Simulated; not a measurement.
Cu(NCMe)(OMe) (C3H6CuNO), 12 atoms. Hardware: 4 threads of Arm Neoverse V2 on a shared host.

The 6-31G sets use Cartesian d functions. Correlated methods freeze 14 core orbitals.

Task: How many basis functions does each of these runs have, and roughly what does it cost? r2SCAN-D4/def2-SVP, charge 0 singlet, relaxation, 9 steps; HF/STO-3G, charge 0 singlet, energy; PBE0-D4/def2-TZVP, charge 0 triplet at the geometry of the charge 0 singlet, energy; HF/6-31G, charge 0 singlet, energy; PBE-D4/def2-TZVP, charge 0 triplet at the geometry of the charge 0 singlet, energy, from earlier orbitals; PBE0-D4/def2-TZVP, charge 0 singlet, energy, from earlier orbitals; PBE-D4/def2-SVP, charge 0 singlet, energy, from earlier orbitals; LDA (SPW92)/def2-TZVP, charge 1 doublet at the geometry of the charge 0 singlet, energy, from earlier orbitals; RPA@PBE/def2-TZVP, charge 0 singlet, energy, from earlier orbitals; CCSD(T)/def2-SVP, charge 1 doublet at the geometry of the charge 0 singlet, energy, from earlier orbitals; LDA (SPW92)/def2-TZVP, charge 0 singlet, energy, from earlier orbitals; PBE-D4/def2-TZVP, charge 0 singlet, energy and forces, from earlier orbitals.

Result: Other jobs shared the machine, so times can vary by a factor of up to 3. A dash marks memory too small to be measured apart from the calling script's.

```
                                                                                                           run  functions  fitting or Cholesky vectors  wall time  peak host memory (GiB)
                                                                            HF/6-31G, charge 0 singlet, energy         86                         1066     0.55 s                       –
                                                                           HF/STO-3G, charge 0 singlet, energy         49                          615      0.6 s                       –
                                              PBE-D4/def2-SVP, charge 0 singlet, energy, from earlier orbitals        131                         1521      1.3 s                       –
                                        LDA (SPW92)/def2-TZVP, charge 0 singlet, energy, from earlier orbitals        236                         1563      1.4 s                       –
LDA (SPW92)/def2-TZVP, charge 1 doublet at the geometry of the charge 0 singlet, energy, from earlier orbitals        236                         1563      2.8 s                       –
                                  PBE-D4/def2-TZVP, charge 0 singlet, energy and forces, from earlier orbitals        236                         1563      2.9 s                       –
                                            PBE0-D4/def2-TZVP, charge 0 singlet, energy, from earlier orbitals        236                         1652      4.1 s                     0.7
                                            RPA@PBE/def2-TZVP, charge 0 singlet, energy, from earlier orbitals        236                         1764      6.5 s                    0.61
     PBE-D4/def2-TZVP, charge 0 triplet at the geometry of the charge 0 singlet, energy, from earlier orbitals        236                         1563       13 s                    0.69
                                                     r2SCAN-D4/def2-SVP, charge 0 singlet, relaxation, 9 steps        131                         1521       18 s                       –
                           PBE0-D4/def2-TZVP, charge 0 triplet at the geometry of the charge 0 singlet, energy        236                         1652       43 s                     1.3
     CCSD(T)/def2-SVP, charge 1 doublet at the geometry of the charge 0 singlet, energy, from earlier orbitals        131                         1370       85 s                     2.1
```
